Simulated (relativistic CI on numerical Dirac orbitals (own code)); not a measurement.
## Electric-dipole lines of At⁵⁶⁺

These numbers are calculated, not measured: Dirac-Coulomb-Breit CI, separate exchange-only KLI orbitals for each configuration, model QED (radiative potential, 1s self-energy scaled to tabulated hydrogen-like ionisation energies), unscaled Slater integrals (own radial code, finite nucleus).

Configuration list (outside the closed core [Ar]): 3d¹⁰4s, 3d¹⁰4p, 3d¹⁰4d, 3d¹⁰4f, 3d¹⁰5s, 3d¹⁰5p, 3d¹⁰5d, 3d¹⁰5f, 3d¹⁰5g, 3d¹⁰6s, 3d⁹4s², 3d¹⁰6p, 3d¹⁰6d, 3d¹⁰6f, 3d⁹4s4p, 3d¹⁰7s, 3d⁹4s4d, 3d¹⁰8s, 3d⁹4s4f, 3d⁹4s5s, 3d⁹4s5p, 3d⁹4s5d, 3d⁹4s5f. Double excitations out of closed p, d and f shells are left out; levels of such configurations are missing from the list, as are those of other unlisted configurations, and high levels can miss mixing partners.

```
λ vac (nm)                Lower                 Upper   A (s⁻¹)  E lower (eV)  E upper (eV)
   0.39493     3d¹⁰4s ²S1/2 [1]  3d⁹4s4f ²P°3/2 [123]  7.27e+14          0.00       3139.44
   0.39519     3d¹⁰4s ²S1/2 [1]  3d⁹4s4f ²P°1/2 [122]  7.55e+14          0.00       3137.35
   0.41065     3d¹⁰4s ²S1/2 [1]  3d⁹4s4f ²P°1/2 [107]  3.67e+14          0.00       3019.18
   0.41066     3d¹⁰4s ²S1/2 [1]  3d⁹4s4f ²P°3/2 [106]  3.76e+14          0.00       3019.15
   0.89329    3d¹⁰4p ²P°3/2 [3]     3d¹⁰5d ²D5/2 [12]  1.39e+13        337.39       1725.34
   0.96211     3d¹⁰4d ²D3/2 [4]    3d¹⁰5f ²F°5/2 [13]  2.56e+13        525.28       1813.96
   0.99071     3d¹⁰4d ²D5/2 [5]    3d¹⁰5f ²F°7/2 [14]  2.78e+13        569.60       1821.06
    1.1266    3d¹⁰4f ²F°5/2 [6]     3d¹⁰5g ²G7/2 [15]  4.87e+13        768.02       1868.57
    1.1364    3d¹⁰4f ²F°7/2 [7]     3d¹⁰5g ²G9/2 [16]  5.00e+13        780.58       1871.62
    1.8799    3d¹⁰5d ²D5/2 [12]    3d¹⁰6f ²F°7/2 [29]  6.59e+12       1725.34       2384.87
    3.0941  3d⁹4s4p ²F°7/2 [24]    3d⁹4s4d ⁴G9/2 [54]  2.19e+12       2336.32       2737.03
    3.1066    3d¹⁰4p ²P°1/2 [2]      3d¹⁰4d ²D3/2 [4]  2.23e+12        126.18        525.28
    3.6020    3d⁹4s² ²D5/2 [19]   3d⁹4s4p ²F°7/2 [39]  2.21e+12       2218.44       2562.65
    3.6748     3d¹⁰4s ²S1/2 [1]     3d¹⁰4p ²P°3/2 [3]  1.41e+12          0.00        337.39
    5.3394    3d¹⁰4p ²P°3/2 [3]      3d¹⁰4d ²D5/2 [5]  5.64e+11        337.39        569.60
    5.8767     3d¹⁰4d ²D5/2 [5]     3d¹⁰4f ²F°7/2 [7]  3.24e+11        569.60        780.58
    6.5098    3d¹⁰5p ²P°1/2 [9]     3d¹⁰5d ²D3/2 [11]  6.95e+11       1513.23       1703.69
    7.6505     3d¹⁰5s ²S1/2 [8]    3d¹⁰5p ²P°3/2 [10]  4.33e+11       1451.33       1613.39
    11.075   3d¹⁰5p ²P°3/2 [10]     3d¹⁰5d ²D5/2 [12]  1.81e+11       1613.39       1725.34
    12.953    3d¹⁰5d ²D5/2 [12]    3d¹⁰5f ²F°7/2 [14]  1.07e+11       1725.34       1821.06
```

Terms are leading LS components. Brackets give the number of a level in order of energy, since labels repeat. The list gives strong lines, with weight on those to low levels, without lines whose two gauges differ by over a factor of 2.5, among the lowest 123 of 227 levels, so that lines to higher ones, which can be the strongest, are missing. Levels whose partners in the same complex of configurations lie outside the list can be far off, and so can their lines. Rates are taken at the computed energies, electric ones in the length gauge.

At this charge energies of transitions that change n are usually good to better than 1 %, and those within a shell (Δn = 0) to a few per cent.

LS names give the leading component of a level, which can be under half, so a name can repeat, a term be missing and a line seem to break the LS rules.

The calculation behind this took 1.1 s (wall time) on one thread of Arm Neoverse V2. The host was shared, so the time is rough.
